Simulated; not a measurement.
Saddle point of CH$_{9}$NOSi, closed shell (CH₆OSi ([CH3][O][SiH3]) + NH₃ → CH₇NOSi ([CH3][O][SiH2][NH2]) + H₂; bonds formed: Si1–N8, H2–H7; bonds broken: Si1–H2, H7–N8), PBE0-D4/def2-TZVP structure:

Si1  (-0.244, -0.741, 0.534)
H2  (1.053, 0.620, 0.566)
O3  (-1.192, 0.291, -0.322)
C4  (-1.121, 1.690, -0.446)
H5  (-0.053, -0.715, 2.007)
H6  (-1.094, -1.956, 0.318)
H7  (1.606, -0.285, 0.156)
N8  (1.338, -1.400, -0.234)
H9  (-1.357, 1.960, -1.479)
H10  (-0.126, 2.068, -0.192)
H11  (-1.856, 2.160, 0.213)
H12  (1.317, -1.428, -1.247)
H13  (1.728, -2.265, 0.127)
(Å)

Energies are electronic, without zero-point energy. Barriers and step energies count from the start structure reached by relaxing down the imaginary mode; all methods use the PBE0-D4 structures, on which another method's saddle can fall below an end. Program: an electronic-structure code. Basis: def2-TZVPP, with def2-QZVPP for the basis limit. Cores are frozen in the correlated methods. B3LYP uses VWN-RPA correlation. Extrapolation: Hartree–Fock as exp(−7.88 √X), correlation as X^−2.97.

| method | barrier (kJ/mol) | step energy (kJ/mol) |
| --- | --- | --- |
| SPW92 | ? | -18.0 |
| PBE-D4 | 150.2 | -24.9 |
| BLYP-D4 | ? | -33.0 |
| r2SCAN-D4 | 160.6 | -31.6 |
| B97M-V | 166.9 | -27.4 |
| PBE0-D4 | 163.4 | -25.4 |
| B3LYP-D4 | ? | -32.5 |
| r2SCAN0-D4 | 169.9 | -30.6 |
| BHLYP-D4 | 192.7 | -32.3 |
| CAM-B3LYP-D4 | 178.6 | -32.7 |
| wB97X-V | 181.1 | -29.4 |
| wB97M-V | 178.5 | -29.3 |
| B2PLYP | 183.6 | -32.4 |
| PBE-QIDH | 176.4 | -28.3 |
| RPA on PBE | 188.3 | -26.9 |
| HF | 237.3 | -34.8 |
| MP2 | 180.9 | -35.1 |
| CCSD | 194.4 | -29.1 |
| CCSD(T) | 185.9 | -29.4 |

(1) Fill in the withheld barriers. (Judge from chemistry; the value comes from the calculation.)

No T1 diagnostic of these runs exceeds 0.012.

## Answers

(1) The calculation gives: SPW92 122.0; BLYP-D4 165.7; B3LYP-D4 175.4 kJ/mol. Each is the energy of the saddle less that of the start structure, by the same method.

For comparison, the barrier by CCSD(T) at an estimated basis limit (MP2 extrapolated from triple and quadruple zeta, plus CCSD(T) − MP2 in triple zeta) is 182.9 kJ/mol.

Labels in which every atom is bracketed show which atoms are joined, not bond orders.

For scale, one of the runs: CCSD(T)/def2-TZVPP, 261 basis functions, launched by `dft run in.yaml --threads 4 --pin off --events-out ev --progress --plain --max-ram 9574MiB`. Hardware: 4 CPU threads of an Arm Neoverse V2, shared host. Wall time 2.6 min; peak host memory 6.2 GiB.
